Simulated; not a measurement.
Reactions of CH₄BrClOSi, SMILES `C[Si](O)(Cl)Br`.

Isolated molecules relaxed with PBE0-D4/def2-TZVP; ΔE leaves out vibrations. CCSD(T)/CBS is the MP2 limit (def2-TZVPP, def2-QZVPP) plus CCSD(T) − MP2 in def2-TZVPP, frozen cores. This one scheme is used for every species, atoms too. Functionals use def2-TZVPP. No spin–orbit coupling; open shells (•) take unrestricted orbitals. Spin–orbit coupling would lower the free atoms: a little for C, Cl, O, Si; clearly for Br. Bonds to Br, Ge, Se are less sure, by a few kJ/mol each and by 10 to 20 or more in all where they break to atoms, as the def2 sets lack core-valence functions. Scalar relativity is left out up to krypton. Each species was taken in one conformer, which may not be the lowest.

```tsv
reaction	CCSD(T)/CBS(def2) (kJ/mol)
`C[Si](O)(Cl)Br` + `[OH][Ge]([OH])([Cl])[Cl]` → `C[O][Ge]([OH])([Cl])[Cl]` + `O[SiH](Cl)Br`	112
`C[Si](O)(Cl)Br` + `F[SiH3]` → `C[Si](O)([SiH3])Cl` + `FBr`	?
`C[Si](O)(Cl)Br` + SiH₄ → `C[Si](O)([SiH3])Cl` + HBr	114
`C[Si](O)(Cl)Br` + CH₃OH → `CO[Si](O)(Cl)Br` + CH₄	-105
`C[Si](O)(Cl)Br` + H₂S → `C[Si](O)(S)Cl` + HBr	?
`C[Si](O)(Cl)Br` + HBr → `O[Si](Cl)(Br)Br` + CH₄	-75
`C[Si](O)(Cl)Br` → `CBr` + `O[Si]Cl`	?
`C[Si](O)(Cl)Br` + H–F → `O[Si](F)(Cl)Br` + CH₄	-128
`C[Si](O)(Cl)Br` → Br• + C• + Cl• + 4 H• + O• + Si•	3337
`C[Si](O)(Cl)Br` + `CC=[Se]` → `C[Si](C)(O)Cl` + `[Se]=CBr`	117
```

Problem. Fill in the missing values. (Best estimate.)

Solution. The program gave: `C[Si](O)(Cl)Br` + `F[SiH3]` → `C[Si](O)([SiH3])Cl` + `FBr`: +487.6 kJ/mol; `C[Si](O)(Cl)Br` + H₂S → `C[Si](O)(S)Cl` + HBr: +37.1 kJ/mol; `C[Si](O)(Cl)Br` → `CBr` + `O[Si]Cl`: +310.0 kJ/mol.

Largest T1 diagnostic: 0.016, for `CC=[Se]`.

Wall times of runs on species here (2 to 12 atoms): PBE0-D4/def2-TZVPP single point (22 runs), 0.15 to 9 s each on 2 to 4 threads, plus one NVIDIA H100 GPU for 2 of the runs; PBE0-D4/def2-TZVP vibrational analysis (19 runs), 1.2 s to 5.1 min each on 2 to 4 threads. They ran on various AMD EPYC and Arm Neoverse processors (where recorded). Some hosts and some GPUs were shared, so the times are rough. The program was a development build.
